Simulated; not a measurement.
Molecular dynamics of CH₂BNO

Input file:

```yaml
crystal:
  periodic: [false, false, false]
  atoms:
    - { symbol: B, position_ang: [-0.580573, 0.791236, -0.172335] }
    - { symbol: O, position_ang: [0.326204, 0.110868, 0.617608] }
    - { symbol: C, position_ang: [0.839493, -1.041405, 0.327347] }
    - { symbol: "N", position_ang: [1.333584, -2.071364, 0.122928] }
    - { symbol: H, position_ang: [-0.937474, 0.300389, -1.208647] }
    - { symbol: H, position_ang: [-0.939035, 1.846276, 0.2669] }
basis:
  gaussian: { orbitals: def2-SVP }
hamiltonian:
  xc: b3lyp
  dispersion: d4
md:
  timestep: 4.0
  n_steps: 40
  ensemble: nve
  temperature: 1000.0
  initial_velocities: maxwell_boltzmann
  seed: 40964
scf:
  lower_state_search: "off"
```

Command:

```bash
$ dft run input.yaml --threads 1 --pin off --max-ram 2048MiB --backend cpu --events-out ev --progress --plain --runs-dir out
```

It starts from a relaxed structure.

Output, in part (step lines, the closing report, with atoms numbered from 0):

```
md step     0: t =     0.00 fs  T =  1000.0 K  F+E_penalty+E_count = -5278.36735432 eV  E_kin = 0.517040 eV  conserved = -5277.85031433 eV  (15 SCF iters)
[... lines left out ...]
Total energy: -5264.48401677 eV, -193.4662192208 hartree
Atom 0 at    -0.646776    -2.462493     1.927639 Å, force     1.914925    -2.016126    -2.329580 eV/Å
Atom 1 at     0.247573    -3.337820     0.850935 Å, force    -3.569416     1.324430     2.424703 eV/Å
Atom 2 at     1.167225    -2.616968     0.370042 Å, force    12.551349     5.994152     0.929110 eV/Å
Atom 3 at     2.395148    -1.980036     0.418460 Å, force   -10.896864    -5.302456    -1.024229 eV/Å
Atom 4 at   -19.699198    -3.903990   -31.563034 Å, force     0.000023     0.000091     0.000021 eV/Å
Atom 5 at     1.124227   113.186800    -0.218033 Å, force    -0.000016    -0.000091    -0.000025 eV/Å
Dipole moment:    -0.618218    -0.207422     0.231590 e Å
```

The steps, from the saved trajectory:

```
time (fs)  T (K)  potential energy less start (eV)  conserved less start (meV/atom)
        0   1000                             0.000                             0.00
        4    560                             0.703                            79.32
        8    337                             1.056                           118.85
       12    962                             0.330                            51.68
       16  14613                             3.224                          1710.32
       20  69605                             7.868                          7223.27
       24  72938                            11.089                          8047.28
       28  72160                            11.147                          7989.94
       32  71049                            11.745                          7993.94
       36  70160                            12.230                          7998.05
       40  69952                            12.320                          7995.19
       44  70204                            12.178                          7993.22
       48  70736                            11.920                          7996.08
       52  71165                            11.611                          7981.53
       56  70027                            12.257                          7991.06
       60  70044                            12.144                          7973.83
       64  70600                            11.887                          7978.84
       68  70194                            12.156                          7988.71
       72  70030                            12.233                          7987.37
       76  70405                            12.024                          7984.81
       80  71176                            11.663                          7991.16
       84  71527                            11.425                          7981.63
       88  70593                            11.967                          7991.51
       92  70802                            11.785                          7979.32
       96  70955                            11.737                          7984.36
      100  70475                            12.012                          7988.85
      104  70406                            12.141                          8004.49
      108  71060                            11.810                          8005.59
      112  72095                            10.983                          7957.10
      116  71382                            11.566                          7992.64
      120  71408                            11.433                          7972.77
      124  71328                            11.452                          7968.97
      128  70444                            12.167                          8012.04
      132  70269                            12.325                          8023.42
      136  71091                            11.735                          7995.79
      140  72039                            12.000                          8121.63
      144  71737                            13.295                          8311.42
      148  72041                            12.992                          8287.09
      152  71787                            12.940                          8256.69
      156  71691                            13.006                          8259.30
      160  70249                            13.884                          8281.40
```

The run went to its last step. The conserved energy changed by up to 8300 meV per atom, so the integration failed: the time step of 4 fs is too long for the fastest motions that this run met, and the later frames carry no physical meaning.

Parted: B1–H5 1.20 → 38.56 Å, B1–H6 1.20 → 115.68 Å. It ends as CBNO + H + H. Pairs count as bonded within 1.25 times the sum of covalent radii (0.12 Å more for H–H).

Last frame:

```xyz
6
Properties=species:S:1:pos:R:3
B -0.647 -2.462 1.928
O 0.248 -3.338 0.851
C 1.167 -2.617 0.370
N 2.395 -1.980 0.418
H -19.699 -3.904 -31.563
H 1.124 113.187 -0.218
```

The run took 45 s on 1 thread of Arm Neoverse V1, on a shared host, peak memory 0.1 GiB.
